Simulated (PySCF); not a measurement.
A series of related molecules.

All values: CAM-B3LYP/def2-SVPD (PySCF) at GFN2-xTB geometries, gas phase, one conformer each. Core orbitals are frozen in the response; Δα² is half the sum of the squared differences of the principal polarisabilities.

Problem. Rank by polarisability anisotropy Δα, highest first.
A. `[SiH3:1][CH2:2][c:3]1[cH:4][cH:5][o:6][cH:7]1` with Si1–C2–C3–C4 79°
B. `CN(C)c1ccoc1`
C. `[O:1]=[C:2]([OH:3])[c:4]1[cH:5][cH:6][o:7][cH:8]1` with O1–C2–O3–H 0°, O1–C2–C4–C5 180°
D. 3-methylfuran (`CC1=COC=C1`)
E. `[CH2:1]=[C:2]([CH3:3])[c:4]1[cH:5][cH:6][o:7][cH:8]1` with C1–C2–C4–C5 0°
F. `[CH3:1][S:2][c:3]1[cH:4][cH:5][o:6][cH:7]1` with C1–S2–C3–C4 180°

Solution. E (7.17 Å³), F (6.23 Å³), C (5.82 Å³), B (5.32 Å³), A (4.59 Å³), D (3.89 Å³).

Problem. Rank by mean static polarisability, highest first.
A. `o1cc(N(C)C)cc1`
B. `O=S(=O)(O)c1ccoc1`
C. `Cc1ccoc1`
D. `[SiH3]CC1=COC=C1`
E. `FC(F)Oc1ccoc1`

Solution. D (12.63 Å³), A (11.96 Å³), B (11.10 Å³), E (9.58 Å³), C (8.68 Å³).

Problem. Rank by HOMO–LUMO gap, highest first.
A. `C=C(C)C1=COC=C1`
B. `CCCc1ccoc1`
C. `C(c1ccoc1)(=O)O`
D. `[SiH3]Cc1ccoc1`
E. `Cc1cocc1`
F. `CN(C)c1ccoc1`

Solution. E (9.21 eV), B (9.07 eV), D (8.88 eV), C (8.46 eV), A (8.24 eV), F (8.09 eV).

All values together:

```
           SMILES   formula  μ (D)  HOMO (eV)  LUMO (eV)  α (Å³)  Δα (Å³)  electrons  α per electron (Å³)
O=S(=O)(O)c1ccoc1   C4H4O4S   4.07      -8.97       0.16   11.10     4.56         76                0.146
    O=C(O)c1ccoc1    C5H4O3   2.12      -8.50      -0.04    9.74     5.82         58                0.168
         Cc1ccoc1     C5H6O   1.01      -7.78       1.43    8.68     3.89         44                0.197
       CCCc1ccoc1    C7H10O   1.02      -7.77       1.30   12.11     3.85         60                0.202
    FC(F)Oc1ccoc1  C5H4F2O2   2.53      -8.23       0.80    9.58     4.46         68                0.141
   [SiH3]Cc1ccoc1   C5H8OSi   0.87      -7.72       1.15   12.63     4.59         60                0.211
        CSc1ccoc1    C5H6OS   0.88      -7.29       1.11   11.78     6.23         60                0.196
     CN(C)c1ccoc1    C6H9NO   1.77      -6.81       1.28   11.96     5.32         60                0.199
    C=C(C)c1ccoc1     C7H8O   0.38      -7.64       0.60   12.47     7.17         58                0.215
```

Conformers: `[O:1]=[S:2](=[O:3])([OH:4])[c:5]1[cH:6][cH:7][o:8][cH:9]1` with O1–S2–O4–H 132°, O1–S2–C5–C6 -159°; `[O:1]=[C:2]([OH:3])[c:4]1[cH:5][cH:6][o:7][cH:8]1` with O1–C2–O3–H 0°, O1–C2–C4–C5 180°; `[CH3:1][CH2:2][CH2:3][c:4]1[cH:5][cH:6][o:7][cH:8]1` with C1–C2–C3–C4 -67°, C2–C3–C4–C5 -81°; `[F:1][CH:2]([F:3])[O:4][c:5]1[cH:6][cH:7][o:8][cH:9]1` with F1–C2–O4–C5 78°, C2–O4–C5–C6 -15°; `[SiH3:1][CH2:2][c:3]1[cH:4][cH:5][o:6][cH:7]1` with Si1–C2–C3–C4 79°; `[CH3:1][S:2][c:3]1[cH:4][cH:5][o:6][cH:7]1` with C1–S2–C3–C4 180°; `[CH2:1]=[C:2]([CH3:3])[c:4]1[cH:5][cH:6][o:7][cH:8]1` with C1–C2–C4–C5 0°.

Problem. How closely does the mean polarisability follow the number of electrons in this set?

Solution. The correlation coefficient is 0.27; α per electron runs from 0.141 to 0.215 Å³.

Time and hardware: 9 timed runs behind this (TDDFT CAM-B3LYP/def2-SVPD; inputs of 12 to 18 atoms) took 19 to 72 s of wall time each (median 45 s), on one thread (processor not recorded).
